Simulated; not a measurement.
Harmonic frequencies (cm⁻¹) at PBE0-D4/def2-TZVP from the program: 223, 223, 283, 325, 354, 354, 639, 654, 654, 714, 946, 946, 3965, 3965, 3966.

Each molecule was computed in one conformer, which needn't be the lowest.

Problem. Which molecule is it?
A. `[OH][Al]([OH])[OH]`
B. `[F][AlH][GeH3]`
C. `C[O][Al]([F])[Br]`
D. `[CH3][AlH2]`

Solution. A.

Wall times of runs on species here: PBE0-D4/def2-TZVP vibrational analysis (4 runs), 31 s to 2.2 min each. They ran on 2 to 4 threads of AMD EPYC 7R13 or Intel Xeon Platinum 8375C (where recorded). Some shared hosts; development build.
